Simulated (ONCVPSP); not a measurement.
**scandium (Sc) ONCV: all-electron and pseudo phase curves**

ONCVPSP 4.0.1 input, shortened (lines: element, Z, core and valence counts, functional; n l f; lmax; l rc ep ncon nbas qcut; lloc lpopt rc5 dvloc0; l nproj debl; icmod fcfact rcfact), PBE, scalar-relativistic:

```
  Sc 21.00    3    4        4      upf
    1    0    2.00
    2    0    2.00
    2    1    6.00
    3    0    2.00
    3    1    6.00
    3    2    1.00
    4    0    1.00
    2
    0    1.85    0.00    4    7    6.60
    1    1.75    0.00    4    7    8.00
    2    1.45    0.00    5    8    5.80
    4    5    1.40    0.00
    0    2    0.60
    1    2    3.20
    2    2    3.30
    3    3.00    1.60
```

The phase is arctan(r·R′/R) of the radial function R(r), unwrapped; energies in Ha, scanned from -4 to 5 Ha. A pole is an energy at which the radial function vanishes at the test radius. The pseudo phase is shifted by a multiple of π to meet the all-electron one at the reference energy, and phase errors are pseudo minus all-electron; the curves can meet again beyond the range given. Levels narrower than the energy grid can be missing from the lists of poles.

| channel | radius (bohr) | reference energy (Ha) | poles, all-electron | poles, pseudo | unbroken range about the reference energy with phases within 0.05 rad | phase error 1 Ha above the reference energy (rad) |
| --- | --- | --- | --- | --- | --- | --- |
| s | 1.88 | -0.36 | -2.02, 4.29 | -2.02, 4.17 | the whole range | -0.001 |
| p | 1.78 | -1.49 | -1.00 | -1.00 | the whole range | -0.000 |
| d | 1.47 | -0.37 | 1.00 | 1.00 | the whole range | -0.000 |

Phases in the s channel:

```tsv
E (Ha)	all-electron	pseudo
-3.98	1.242	1.242
-3.50	1.162	1.162
-3.02	0.950	0.950
-2.54	-0.507	-0.507
-2.06	-1.544	-1.544
-1.58	-1.741	-1.741
-1.10	-1.868	-1.868
-0.62	-2.019	-2.019
-0.14	-2.284	-2.284
0.34	-2.880	-2.880
0.82	-3.742	-3.743
1.30	-4.202	-4.204
1.78	-4.405	-4.407
2.26	-4.514	-4.517
2.74	-4.584	-4.587
3.22	-4.633	-4.637
3.70	-4.672	-4.678
4.18	-4.705	-4.713
4.66	-4.736	-4.748
```

The ONCVPSP run behind this needed 5.3 s on one thread (processor not recorded).
